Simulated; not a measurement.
All-electron atom: neutral actinium in [Rn] 6d1 7s2.

Method: scalar-relativistic Kohn-Sham, BLYP, spin-polarised, spherical densities, point nucleus; open shells are filled with parallel spins first (spin-orbit coupling, left out, can overturn this in heavy ions); computed with a radial shooting solver on a logarithmic mesh with Libxc functionals.

Energy parts (eV):
| part | energy |
|---|---|
| total | -699471.12 |
| kinetic | 812808.92 |
| electron-nucleus | -1762338.69 |
| Hartree | 262194.16 |
| exchange-correlation | -12135.52 |

Orbitals (lengths in bohr, moments of r in powers of bohr):
| orbital | occ. | eigenvalue (eV) | <r^4> | <r> |
|---|---|---|---|---|
| 1s up | 1 | -107133.7 | 2.324e-07 | 0.01431 |
| 1s down | 1 | -107133.7 | 2.324e-07 | 0.01431 |
| 2s up | 1 | -19777.42 | 0.00003237 | 0.06016 |
| 2s down | 1 | -19777.41 | 0.00003237 | 0.06016 |
| 2p up | 3 | -16599.83 | 0.00002864 | 0.05562 |
| 2p down | 3 | -16599.82 | 0.00002864 | 0.05562 |
| 3s up | 1 | -4931.370 | 0.001146 | 0.1552 |
| 3s down | 1 | -4931.366 | 0.001146 | 0.1552 |
| 3p up | 3 | -4042.002 | 0.001339 | 0.1588 |
| 3p down | 3 | -4041.998 | 0.001339 | 0.1588 |
| 3d up | 5 | -3233.052 | 0.001031 | 0.1442 |
| 3d down | 5 | -3233.045 | 0.001031 | 0.1442 |
| 4s up | 1 | -1224.801 | 0.02368 | 0.3376 |
| 4s down | 1 | -1224.792 | 0.02368 | 0.3376 |
| 4p up | 3 | -934.0761 | 0.03254 | 0.3625 |
| 4p down | 3 | -934.0680 | 0.03254 | 0.3625 |
| 4d up | 5 | -628.8199 | 0.04159 | 0.3774 |
| 4d down | 5 | -628.8102 | 0.04159 | 0.3774 |
| 4f up | 7 | -300.3800 | 0.05187 | 0.3788 |
| 4f down | 7 | -300.3694 | 0.05187 | 0.3788 |
| 5s up | 1 | -262.4939 | 0.4562 | 0.7138 |
| 5s down | 1 | -262.4619 | 0.4563 | 0.7138 |
| 5p up | 3 | -174.7753 | 0.7587 | 0.8047 |
| 5p down | 3 | -174.7453 | 0.7587 | 0.8047 |
| 5d up | 5 | -79.7863 | 1.691 | 0.9611 |
| 5d down | 5 | -79.7588 | 1.688 | 0.9610 |
| 6s up | 1 | -40.4234 | 11.80 | 1.600 |
| 6s down | 1 | -40.2901 | 11.69 | 1.597 |
| 6p up | 3 | -19.9787 | 29.48 | 1.981 |
| 6p down | 3 | -19.7278 | 29.12 | 1.974 |
| 6d up | 1 | -2.2077 | 439.4 | 3.545 |
| 6d down | 0 | -1.8817 | 515.0 | 3.633 |
| 7s up | 1 | -3.8987 | 682.1 | 4.313 |
| 7s down | 1 | -3.6288 | 742.5 | 4.388 |

The highest occupied level is 6d up at -2.208 eV. Summed over all electrons, <r^2> = 111.6 bohr^2, which gives a Langevin (diamagnetic) susceptibility term of -88.4 x 10^-6 cm^3/mol. For comparison, the ionisation energy in NIST's Atomic Spectra Database is 5.380 eV (measured). In exact Kohn-Sham theory the highest level is minus the ionisation energy, but local and semilocal functionals leave it too shallow, through self-interaction and a potential that decays too fast; potentials with the right tail come closer.

Cost: the calculation behind this needed 3.9 s of wall time on one thread of Intel Xeon Platinum 8375C. The host was shared with other jobs, which can slow a run.
